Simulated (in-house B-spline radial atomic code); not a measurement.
Radial electron density of neutral mendelevium, [Rn] 5f13 7s2. Computed with a radial B-spline atomic code at the basis-set limit: scalar-relativistic (X2C) PBE0, spin-polarised, spherical fractional occupations, exact exchange averaged over the configuration, Fermi nucleus of rms radius 5.89206 fm.

One-electron X2C: radii and densities carry no picture-change correction, so inner-shell <1/r> comes out high (for 1s by about 2 % at Z = 33, 5 % at 54, 10 % at 75, 30 % at 118) and <r> low.

Columns: r (bohr), 4πr²n(r) (electrons per bohr), bar.

```
0.000198    11.67 ###
0.000251     15.4 ###
0.000318    20.05 ####
0.000403    25.86 ######
0.000511    33.09 #######
0.000648    41.97 #########
0.000821    52.69 ###########
 0.00104    65.45 ##############
 0.00132     80.4 #################
 0.00167    96.97 #####################
 0.00212      115 #########################
 0.00268    132.8 #############################
  0.0034      149 ################################
 0.00431      161 ###################################
 0.00546    166.4 ####################################
 0.00692    163.3 ###################################
 0.00878    152.5 #################################
  0.0111    138.7 ##############################
  0.0141    130.2 ############################
  0.0179    136.9 #############################
  0.0226    160.7 ###################################
  0.0287    191.4 #########################################
  0.0364      205 ############################################
  0.0461    188.7 #########################################
  0.0584    163.2 ###################################
   0.074    166.6 ####################################
  0.0938    194.7 ##########################################
   0.119      191 #########################################
   0.151    145.7 ###############################
   0.191    129.9 ############################
   0.242    149.4 ################################
   0.307    127.7 ###########################
   0.389    74.29 ################
   0.493    53.75 ############
   0.625    52.64 ###########
   0.792    40.59 #########
       1    26.54 ######
    1.27    16.91 ####
    1.61    9.555 ##
    2.04    4.318 #
    2.59    1.765 
    3.28    0.914 
    4.16   0.5499 
    5.27   0.2634 
    6.68  0.08284 
    8.47  0.01559 
    10.7  0.00161 
    13.6 7.144e-05
```

On this grid the curve has 4 maxima, near 0.00546, 0.0364, 0.0938, 0.242 bohr.

The 5f down radial function P(r) = rR(r), positive near the nucleus:

| r (bohr) | P |
| --- | --- |
| 0.0179 | 0.001982 |
| 0.0287 | 0.009464 |
| 0.0461 | 0.04009 |
| 0.074 | 0.1389 |
| 0.119 | 0.3545 |
| 0.191 | 0.549 |
| 0.307 | 0.267 |
| 0.493 | -0.5665 |
| 0.792 | -1.041 |
| 1.27 | -0.7613 |
| 2.04 | -0.3355 |
| 3.28 | -0.1001 |
| 5.27 | -0.0191 |
| 8.47 | -0.001648 |

Time and hardware: the run behind this took 1.1 s (wall time) on one thread (processor not recorded).
